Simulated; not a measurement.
Species: Cf0.25+. Configuration: [Rn] 5f10.75 7s1 (fractional occupations, a model configuration).

Calculated with a radial shooting solver on a logarithmic mesh with Libxc functionals: scalar-relativistic Kohn-Sham, PBE, spin-unpolarised, spherical densities, point nucleus.

Energy parts (hartree):
part                       energy
total                 -32945.6800
kinetic                40018.9161
electron-nucleus      -84588.2889
Hartree                12154.1657
exchange-correlation    -530.4728

Orbitals (lengths in bohr, moments of r in powers of bohr; <r^-3> diverges for s and p1/2):
orbital	occ.	eigenvalue (hartree)	<r^4>	<1/r>	<r^2>	<r^-3>
1s	2	-4991.810	1.378e-07	139.0	0.0002169	-
2s	2	-956.5388	0.00001828	32.76	0.003215	-
2p	6	-774.0732	0.00001794	26.21	0.002992	62540
3s	2	-246.2120	0.0006435	11.98	0.02063	-
3p	6	-196.3640	0.0008123	10.16	0.02279	15560
3d	10	-157.6350	0.0006331	9.355	0.01909	1622
4s	2	-64.90460	0.01259	5.243	0.09394	-
4p	6	-48.68661	0.01817	4.520	0.1119	4230
4d	10	-33.94032	0.02240	4.080	0.1211	407.1
4f	14	-18.83737	0.02336	3.741	0.1159	93.35
5s	2	-14.69902	0.2096	2.412	0.3875	-
5p	6	-9.54522	0.3553	2.053	0.4997	1071
5d	10	-4.55963	0.6985	1.719	0.6805	85.89
6s	2	-2.00896	5.359	1.012	1.919	-
6p	6	-0.84855	16.25	0.7663	3.223	151.2
7s	1	-0.16264	572.3	0.3068	18.80	-
5f	10.75	-0.08459	16.58	1.101	2.141	9.120

The highest occupied level is 5f at -2.302 eV. The density falls to 0.001 e/bohr^3 at r = 4.65 bohr.

Time and hardware: the run behind this took 0.2 s of wall time on one thread (processor not recorded).
